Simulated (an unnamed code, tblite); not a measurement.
Cost and result up the ladder for trans-MnF2(en)2 (C4H16F2MnN4) (27 atoms). The state is a sextet with charge 0. Geometry: r2SCAN-D4/def2-SVP.

```xyz
27

Mn   -0.024    0.132    0.200
F    -0.287    1.789   -0.861
F     0.221   -1.383    1.458
N     1.866    1.145    1.034
C     2.875    0.089    1.148
C     3.052   -0.628   -0.186
N     1.777   -1.171   -0.642
H     2.096    1.841    0.320
H     1.752    1.642    1.917
H     3.864    0.456    1.489
H     2.485   -0.633    1.885
H     3.427    0.088   -0.942
H     3.844   -1.395   -0.056
H     1.371   -1.783    0.089
H     1.875   -1.678   -1.520
N    -1.505   -0.414   -1.580
C    -2.891   -0.311   -1.136
C    -3.014    0.719   -0.019
N    -2.129    0.375    1.096
H    -1.152    0.520   -1.858
H    -1.402   -1.078   -2.345
H    -3.598   -0.023   -1.941
H    -3.221   -1.300   -0.764
H    -2.666    1.693   -0.401
H    -4.080    0.804    0.272
H    -2.323   -0.549    1.488
H    -2.213    1.050    1.856
```

The unnamed code on 2 threads of AMD EPYC 7R13 on a shared host and a share (18 GiB) of an NVIDIA H100 80GB HBM3; xTB runs through tblite. Times are rough, summed over both states, and most runs start from the orbitals of an earlier one. RPA@PBE/def2-TZVP serves as the yardstick here, not as an exact answer. The other state is a doublet at its own geometry.

The xTB rows come from tblite. Correlated methods freeze 15 core orbitals; core or outer-core shells of Mn are correlated, in sets that lack core-valence functions. Single mean-field runs in def2-TZVP are fitted with def2-universal-jkfit. The name describes the sextet; other states may take another shape.

Run but left out: HF/STO-3G, HF/def2-TZVP, PBE-QIDH/def2-TZVP, MP2/def2-TZVP (doublet: ⟨S²⟩ 1.14 to 2.43, where a pure state has 0.75).

Second-order perturbation terms are unreliable where d shells bring near-degenerate states, and here B2PLYP/def2-TZVP lies more than 0.4 eV from the median of the functionals without such a term.

Correlated methods converge slowly with the basis.

xTB has no spin-polarisation term.

```csv
level,functions,wall time,doublet − sextet (eV),difference from RPA@PBE/def2-TZVP (eV),remarks
GFN2-xTB,65,–,-2.47,-4.17,–
GFN1-xTB,81,–,-3.13,-4.83,–
revPBE-D4/def2-TZVP,451,35 s,0.93,-0.77,–
PBE-D4/def2-TZVP (with forces),451,38 s,0.80,-0.90,–
r2SCAN-D4/def2-TZVP,451,42 s,1.44,-0.26,spin-contaminated (⟨S²⟩ 0.85) (doublet)
PBE0-D4/def2-TZVP,451,43 s,1.77,0.07,–
B2PLYP/def2-TZVP,451,45 s,1.87,0.17,spin-contaminated (⟨S²⟩ 0.88) (doublet)
RPA@PBE/def2-TZVP,451,46 s,1.70,0.00,–
```
